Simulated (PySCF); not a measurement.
PySCF input for BeFHO, SMILES [F][Be][OH], PBE/def2-TZVPD. Geometry: TPSSh-D3(BJ)/def2-TZVP. Other conformers were not sampled.

```python
import numpy as np
from pyscf import gto, scf, dft, lo
from pyscf.data import radii
from pyscf.prop.polarizability import rks as pol

mol = gto.M(
    atom='''
    Be    0.00088942    0.04171797    0.00000000
    F    -0.01580593    1.43329231    0.00000000
    O     0.09332662   -1.37962172    0.00000000
    H    -0.60791724   -2.02952896    0.00000000
    ''',
    basis='def2-TZVPD',
    charge=0,
    spin=0,
    symmetry=True,
    max_memory=1600,
    verbose=4,
)
mf = dft.RKS(mol, xc='pbe').density_fit(auxbasis='def2-universal-jkfit')
mf.grids.level = 3
mf.conv_tol = 1e-10
mf.max_cycle = 100
mf.kernel()
mf.analyze()

# [left out here: the lines that compute and print the populations, bond orders and multipoles]
```

Output:

```
PySCF version 2.14.0

[INPUT] verbose = 4
[INPUT] num. atoms = 4
[INPUT] num. electrons = 22
[INPUT] charge = 0
[INPUT] spin (= nelec alpha-beta = 2S) = 0
[INPUT] symmetry True subgroup None
[INPUT] Mole.unit = angstrom
[INPUT] Symbol           X                Y                Z      unit          X                Y                Z       unit  Magmom
[INPUT]  1 Be     0.000889420000   0.041717970000   0.000000000000 AA    0.001680760210   0.078835537773   0.000000000000 Bohr   0.0
[INPUT]  2 F     -0.015805930000   1.433292310000   0.000000000000 AA   -0.029868878844   2.708529922345   0.000000000000 Bohr   0.0
[INPUT]  3 O      0.093326620000  -1.379621720000   0.000000000000 AA    0.176361751931  -2.607107206301   0.000000000000 Bohr   0.0
[INPUT]  4 H     -0.607917240000  -2.029528960000   0.000000000000 AA   -1.148797090001  -3.835253896273   0.000000000000 Bohr   0.0

nuclear repulsion = 45.8763000180095
point group symmetry = Cs
symmetry origin: [ 2.57689926e-09 -4.29483209e-09  0.00000000e+00]
symmetry axis x: [1.00000000e+00 1.45162939e-09 0.00000000e+00]
symmetry axis y: [-1.45162939e-09  1.00000000e+00  0.00000000e+00]
symmetry axis z: [0. 0. 1.]
num. orbitals of irrep A' = 77
num. orbitals of irrep A" = 34
number of shells = 43
number of NR pGTOs = 152
number of NR cGTOs = 111
basis = def2-TZVPD
ecp = {}


[settings echo left out]
init E= -190.468148165138
HOMO (A") = -0.442695261329257  LUMO (A') = -0.0848696774052716  gap/eV = 9.73693
cycle= 1 E= -190.224115287513  delta_E= 0.244  |g|=  1.1  |ddm|= 2.22
HOMO (A") = -0.0939613958412902  LUMO (A') = -0.0149561842642427  gap/eV = 2.14984
cycle= 2 E= -189.079424869433  delta_E= 1.14  |g|= 2.62  |ddm|= 1.85
HOMO (A") = -0.321245062335766  LUMO (A') = -0.0528006300091448  gap/eV = 7.30475
cycle= 3 E= -190.423670986309  delta_E= -1.34  |g|= 0.19  |ddm|= 1.43
HOMO (A") = -0.278464299171319  LUMO (A') = -0.0492049659686591  gap/eV = 6.23846
cycle= 4 E= -190.424565069261  delta_E= -0.000894  |g|= 0.218  |ddm|= 0.208
HOMO (A") = -0.288340598406293  LUMO (A') = -0.0492671537352969  gap/eV = 6.50552
cycle= 5 E= -190.431850839726  delta_E= -0.00729  |g|= 0.0266  |ddm|= 0.102
HOMO (A") = -0.287286435111854  LUMO (A') = -0.0487508974307314  gap/eV = 6.49088
cycle= 6 E= -190.431981873435  delta_E= -0.000131  |g|= 0.00638  |ddm|= 0.0302
HOMO (A") = -0.288381477929449  LUMO (A') = -0.0490573349248369  gap/eV = 6.51234
cycle= 7 E= -190.43198984899  delta_E= -7.98e-06  |g|= 0.000833  |ddm|= 0.00458
HOMO (A") = -0.288431573508647  LUMO (A') = -0.049080783372341  gap/eV = 6.51307
cycle= 8 E= -190.431989964382  delta_E= -1.15e-07  |g|= 0.000118  |ddm|= 0.000649
HOMO (A") = -0.288434276283009  LUMO (A') = -0.049079764509778  gap/eV = 6.51317
cycle= 9 E= -190.431989966695  delta_E= -2.31e-09  |g|= 2.42e-05  |ddm|= 5.87e-05
HOMO (A") = -0.288437546678888  LUMO (A') = -0.049080281697599  gap/eV = 6.51324
cycle= 10 E= -190.431989966806  delta_E= -1.1e-10  |g|= 2.13e-06  |ddm|= 1.51e-05
HOMO (A") = -0.288437517533153  LUMO (A') = -0.0490802156968585  gap/eV = 6.51324
cycle= 11 E= -190.431989966806  delta_E= -6.25e-13  |g|= 3.68e-07  |ddm|= 1.51e-06
HOMO (A") = -0.288437540328585  LUMO (A') = -0.0490802407323071  gap/eV = 6.51324
Extra cycle  E= -190.431989966807  delta_E= -5.68e-13  |g|= 7.1e-07  |ddm|= 5.2e-07
converged SCF energy = -190.431989966807
**** SCF Summaries ****
Total Energy =                        -190.431989966806725
Nuclear Repulsion Energy =              45.876300018009474
One-electron Energy =                 -354.859848883340476
Two-electron Energy =                  118.551558898524263
Two-electron Coulomb Energy =          140.733962105486597
DFT Exchange-Correlation Energy =      -22.182403206962334
HOMO-LUMO gap [eV] =                     6.513243876019103
Wave-function symmetry = A'
occupancy for each irrep:     A'   A"
                               9    2
**** MO energy ****
MO #1 (A' #1), energy= -24.228533927638 occ= 2
MO #2 (A' #2), energy= -18.7512142910449 occ= 2
MO #3 (A' #3), energy= -3.85452447431506 occ= 2
MO #4 (A' #4), energy= -1.05057761536084 occ= 2
MO #5 (A' #5), energy= -0.902452594590379 occ= 2
MO #6 (A' #6), energy= -0.468187104876037 occ= 2
MO #7 (A' #7), energy= -0.398316113693306 occ= 2
MO #8 (A" #1), energy= -0.35491771967809 occ= 2
MO #9 (A' #8), energy= -0.354825473889824 occ= 2
MO #10 (A' #9), energy= -0.306622244484549 occ= 2
MO #11 (A" #2), energy= -0.288437540328585 occ= 2
MO #12 (A' #10), energy= -0.0490802407323071 occ= 0
MO #13 (A' #11), energy= 0.00612219620440102 occ= 0
MO #14 (A' #12), energy= 0.00821921618650823 occ= 0
MO #15 (A" #3), energy= 0.0113982721226229 occ= 0
MO #16 (A' #13), energy= 0.0537554371770979 occ= 0
MO #17 (A' #14), energy= 0.0686298111274078 occ= 0
MO #18 (A" #4), energy= 0.0712465503840449 occ= 0
MO #19 (A' #15), energy= 0.0816078040208144 occ= 0
MO #20 (A' #16), energy= 0.103054945115103 occ= 0
MO #21 (A" #5), energy= 0.103173252354533 occ= 0
[...]
MO #50 (A' #36), energy= 0.745725285271437 occ= 0
MO #51 (A" #15), energy= 0.803718844654744 occ= 0
MO #52 (A' #37), energy= 0.817903516907911 occ= 0
MO #53 (A' #38), energy= 0.926889012827331 occ= 0
MO #54 (A' #39), energy= 0.997666864181078 occ= 0
MO #55 (A' #40), energy= 1.06953561541182 occ= 0
MO #56 (A" #16), energy= 1.0776424625928 occ= 0
MO #57 (A' #41), energy= 1.1485066452404 occ= 0
MO #58 (A' #42), energy= 1.22373885585635 occ= 0
MO #59 (A' #43), energy= 1.38350389102478 occ= 0
MO #60 (A" #17), energy= 1.53608290272071 occ= 0
MO #61 (A' #44), energy= 1.59290175183445 occ= 0
MO #62 (A' #45), energy= 1.71081705480663 occ= 0
MO #63 (A" #18), energy= 1.77961314153222 occ= 0
MO #64 (A' #46), energy= 1.88001076773904 occ= 0
MO #65 (A" #19), energy= 2.04976525277806 occ= 0
MO #66 (A' #47), energy= 2.15766857878006 occ= 0
MO #67 (A" #20), energy= 2.15911135616819 occ= 0
MO #68 (A' #48), energy= 2.20344363828653 occ= 0
MO #69 (A" #21), energy= 2.20960118114087 occ= 0
MO #70 (A' #49), energy= 2.24250226221929 occ= 0
MO #71 (A' #50), energy= 2.44988882239212 occ= 0
MO #72 (A' #51), energy= 2.54947671699109 occ= 0
MO #73 (A" #22), energy= 2.65222719944914 occ= 0
MO #74 (A' #52), energy= 2.73087899142851 occ= 0
MO #75 (A' #53), energy= 2.90491648428419 occ= 0
MO #76 (A' #54), energy= 3.27133219948506 occ= 0
MO #77 (A" #23), energy= 3.29906102012946 occ= 0
MO #78 (A' #55), energy= 3.32285093412297 occ= 0
MO #79 (A' #56), energy= 3.60401652659939 occ= 0
MO #80 (A' #57), energy= 3.77745198186351 occ= 0
MO #81 (A' #58), energy= 4.16626447219326 occ= 0
MO #82 (A" #24), energy= 4.98114488368134 occ= 0
MO #83 (A' #59), energy= 5.00862076896009 occ= 0
MO #84 (A" #25), energy= 5.01166329642877 occ= 0
MO #85 (A' #60), energy= 5.08069446811784 occ= 0
MO #86 (A" #26), energy= 5.29584164384719 occ= 0
MO #87 (A' #61), energy= 5.31104426055798 occ= 0
MO #88 (A" #27), energy= 5.53090098021927 occ= 0
MO #89 (A' #62), energy= 5.59682573727161 occ= 0
MO #90 (A' #63), energy= 6.1117198252475 occ= 0
MO #91 (A" #28), energy= 6.28832869080732 occ= 0
MO #92 (A' #64), energy= 6.31319106656854 occ= 0
MO #93 (A" #29), energy= 6.38399612425207 occ= 0
MO #94 (A' #65), energy= 6.54923058317606 occ= 0
MO #95 (A' #66), energy= 6.58446313251283 occ= 0
MO #96 (A" #30), energy= 6.73265235353349 occ= 0
MO #97 (A' #67), energy= 6.73274677615674 occ= 0
MO #98 (A" #31), energy= 6.74467662440717 occ= 0
MO #99 (A' #68), energy= 6.74467917548064 occ= 0
MO #100 (A" #32), energy= 6.78804712592893 occ= 0
MO #101 (A' #69), energy= 6.79026877946834 occ= 0
MO #102 (A' #70), energy= 6.88904446024897 occ= 0
MO #103 (A' #71), energy= 7.55193960091707 occ= 0
MO #104 (A' #72), energy= 8.17584584515424 occ= 0
MO #105 (A" #33), energy= 8.29171878901697 occ= 0
MO #106 (A' #73), energy= 8.29192732290745 occ= 0
MO #107 (A" #34), energy= 8.32640157316134 occ= 0
MO #108 (A' #74), energy= 8.33169397050111 occ= 0
MO #109 (A' #75), energy= 8.87373587332105 occ= 0
MO #110 (A' #76), energy= 43.2466290900853 occ= 0
MO #111 (A' #77), energy= 56.7272956546172 occ= 0
 ** Mulliken pop on meta-lowdin orthogonal AOs  **
 ** Mulliken pop  **
pop of  0 Be 1s           1.99963
pop of  0 Be 2s           0.31884
pop of  0 Be 3s           0.00280
pop of  0 Be 4s           0.00007
pop of  0 Be 5s           0.00020
pop of  0 Be 2px          0.03190
pop of  0 Be 2py          0.02183
pop of  0 Be 2pz          0.04432
pop of  0 Be 3px          0.00736
pop of  0 Be 3py          0.01295
pop of  0 Be 3pz          0.00796
pop of  0 Be 4px          0.00007
pop of  0 Be 4py          0.00416
pop of  0 Be 4pz          0.00009
pop of  0 Be 5px          0.00155
pop of  0 Be 5py          0.00452
pop of  0 Be 5pz          0.00180
pop of  0 Be 3dxy         0.00457
pop of  0 Be 3dyz         0.00554
pop of  0 Be 3dz^2        0.00015
pop of  0 Be 3dxz         0.00002
pop of  0 Be 3dx2-y2      0.00050
pop of  1 F 1s            1.99995
pop of  1 F 2s            1.92298
pop of  1 F 3s            0.00252
pop of  1 F 4s            0.00030
pop of  1 F 5s            0.00042
pop of  1 F 6s            0.00024
pop of  1 F 2px           1.95853
pop of  1 F 2py           1.89549
pop of  1 F 2pz           1.96112
pop of  1 F 3px           0.00708
pop of  1 F 3py           0.00094
pop of  1 F 3pz           0.00762
pop of  1 F 4px           0.00025
pop of  1 F 4py           0.00301
pop of  1 F 4pz           0.00045
pop of  1 F 5px           0.00061
pop of  1 F 5py           0.00037
pop of  1 F 5pz           0.00064
pop of  1 F 3dxy          0.00329
pop of  1 F 3dyz          0.00340
pop of  1 F 3dz^2         0.00155
pop of  1 F 3dxz          0.00000
pop of  1 F 3dx2-y2       0.00460
pop of  1 F 4dxy          0.00280
pop of  1 F 4dyz          0.00335
pop of  1 F 4dz^2         0.00033
pop of  1 F 4dxz          0.00000
pop of  1 F 4dx2-y2       0.00097
pop of  1 F 5dxy          0.00232
pop of  1 F 5dyz          0.00328
pop of  1 F 5dz^2         0.00028
pop of  1 F 5dxz          0.00000
pop of  1 F 5dx2-y2       0.00087
pop of  1 F 4f-3          0.00017
pop of  1 F 4f-2          0.00000
pop of  1 F 4f-1          0.00011
pop of  1 F 4f+0          0.00003
pop of  1 F 4f+1          0.00000
pop of  1 F 4f+2          0.00005
pop of  1 F 4f+3          0.00007
pop of  2 O 1s            1.99993
pop of  2 O 2s            1.70054
pop of  2 O 3s            0.00375
pop of  2 O 4s            0.00075
pop of  2 O 5s            0.00046
pop of  2 O 6s            0.00012
pop of  2 O 2px           1.72997
pop of  2 O 2py           1.66467
pop of  2 O 2pz           1.93171
pop of  2 O 3px           0.00853
pop of  2 O 3py           0.00282
pop of  2 O 3pz           0.01392
pop of  2 O 4px           0.00031
pop of  2 O 4py           0.00380
pop of  2 O 4pz           0.00013
pop of  2 O 5px           0.00046
pop of  2 O 5py           0.00043
pop of  2 O 5pz           0.00073
pop of  2 O 3dxy          0.00531
pop of  2 O 3dyz          0.00197
pop of  2 O 3dz^2         0.00220
pop of  2 O 3dxz          0.00153
pop of  2 O 3dx2-y2       0.00395
pop of  2 O 4dxy          0.00245
pop of  2 O 4dyz          0.00235
pop of  2 O 4dz^2         0.00022
pop of  2 O 4dxz          0.00042
pop of  2 O 4dx2-y2       0.00051
pop of  2 O 5dxy          0.00185
pop of  2 O 5dyz          0.00170
pop of  2 O 5dz^2         0.00071
pop of  2 O 5dxz          0.00007
pop of  2 O 5dx2-y2       0.00217
pop of  2 O 4f-3          0.00052
pop of  2 O 4f-2          0.00004
pop of  2 O 4f-1          0.00046
pop of  2 O 4f+0          0.00023
pop of  2 O 4f+1          0.00019
pop of  2 O 4f+2          0.00012
pop of  2 O 4f+3          0.00031
pop of  3 H 1s            0.62053
pop of  3 H 2s            0.00841
pop of  3 H 3s            0.00656
pop of  3 H 2px           0.00272
pop of  3 H 2py           0.00174
pop of  3 H 2pz           0.00415
pop of  3 H 3px           0.00070
pop of  3 H 3py           0.00080
pop of  3 H 3pz           0.00125
 [note: PySCF takes these on meta-Lowdin orbitals]
 ** Mulliken atomic charges  **
charge of    0Be =      1.52916
charge of    1F =     -0.78998
charge of    2O =     -1.09231
charge of    3H =      0.35313
Dipole moment(X, Y, Z, Debye): -1.13287, -1.48119,  0.00000
Mulliken charges [ 0.0838 -0.1648 -0.2352  0.3161] spin [0. 0. 0. 0.]
lowdin charges [ 0.3406 -0.218  -0.1488  0.0262] spin [0. 0. 0. 0.]
meta_lowdin charges [ 1.5292 -0.79   -1.0923  0.3531] spin [0. 0. 0. 0.]
IAO charges [ 1.6741 -0.8535 -1.1994  0.3788] spin [0. 0. 0. 0.]
bond order Be1-F2: Mayer 1.161, Wiberg (Lowdin) 1.498
bond order Be1-O3: Mayer 1.563, Wiberg (Lowdin) 1.465
bond order F2-O3: Mayer 0.299, Wiberg (Lowdin) 0.217
bond order Be1-H4: Mayer 0.031, Wiberg (Lowdin) 0.149
bond order O3-H4: Mayer 0.917, Wiberg (Lowdin) 1.314
dipole / D [-1.1329 -1.4812  0.    ] traceless quadrupole (Buckingham) / D A [[ 2.7626  4.4348  0.    ]
 [ 4.4348 -3.6891  0.    ]
 [ 0.      0.      0.9265]]
ESP charges [ 0.801  -0.4319 -0.7231  0.354 ]
Isotropic polarizability 20.3304512681
Polarizability anisotropy 6.17690885933
```

The calculation finished and met its thresholds.

Cost: about 7 core-seconds (a rough figure).
